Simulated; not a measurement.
Results of a calculation; reference values are marked as such.
Species: At4+. Configuration: [Hg] 6p1 (the NIST ground configuration).

Code: a radial shooting solver on a logarithmic mesh with Libxc functionals. Model: Dirac Kohn-Sham, LDA (Slater exchange, Perdew-Wang correlation), spin-unpolarised, spherical densities, finite nucleus; open shells fill j = l - 1/2 first; Fermi nuclear charge, rms radius 5.5391 fm.

Energy parts (hartree):
| part | energy |
|---|---|
| total | -22904.0921 |
| kinetic | 26994.9852 |
| electron-nucleus | -58127.3265 |
| Hartree | 8630.3776 |
| exchange-correlation | -402.1285 |

Orbitals (lengths in bohr, moments of r in powers of bohr; r(max) is where P^2 peaks):
orbital  occ.  eigenvalue (hartree)      <r>    r(max)
1s1/2       2             -3514.727  0.01530  0.009309
2s1/2       2             -637.9682  0.06363   0.05460
2p1/2       2             -614.1032  0.05198   0.03965
2p3/2       4             -518.6650  0.06127   0.04772
3s1/2       2             -156.7920   0.1654    0.1537
3p1/2       2             -145.8732   0.1560    0.1428
3p3/2       4             -124.3633   0.1729    0.1591
3d3/2       4             -106.3867   0.1498    0.1230
3d5/2       6             -101.8590   0.1549    0.1274
4s1/2       2             -38.07119   0.3634    0.3442
4p1/2       2             -33.26605   0.3634    0.3409
4p3/2       4             -27.88432   0.3986    0.3735
4d3/2       4             -20.04409   0.4002    0.3632
4d5/2       6             -19.04006   0.4112    0.3730
4f5/2       6              -8.81110   0.4148    0.3249
4f7/2       8              -8.57214   0.4207    0.3293
5s1/2       2              -8.36511   0.7884    0.7364
5p1/2       2              -6.63821   0.8330    0.7662
5p3/2       4              -5.52970   0.9187    0.8412
5d3/2       4              -3.06015    1.091    0.9483
5d5/2       6              -2.91253    1.125    0.9762
6s1/2       2              -2.12680    1.813     1.662
6p1/2       1              -1.67649    2.033     1.846
6p3/2       0              -1.50325    2.223     2.032

The highest occupied level is 6p1/2 at -45.620 eV. The density falls to 0.001 e/bohr^3 at r = 3.40 bohr. Summed over all electrons, <r^2> = 39.52 bohr^2, which gives a Langevin (diamagnetic) susceptibility term of -31.3 x 10^-6 cm^3/mol. The electron density at the nucleus is 3.489e+06 e/bohr^3. For comparison, the ionisation energy in NIST's Atomic Spectra Database is 50.390 eV (semi-empirical). In exact Kohn-Sham theory the highest level is minus the ionisation energy, but local and semilocal functionals leave it too shallow, through self-interaction and a potential that decays too fast; potentials with the right tail come closer.

Beside tabulated values, note that spin-unpolarised runs miss the spin-polarisation part of the exchange energy of open shells.

Run time: the run behind this took 0.22 s of wall time on one thread (processor not recorded).
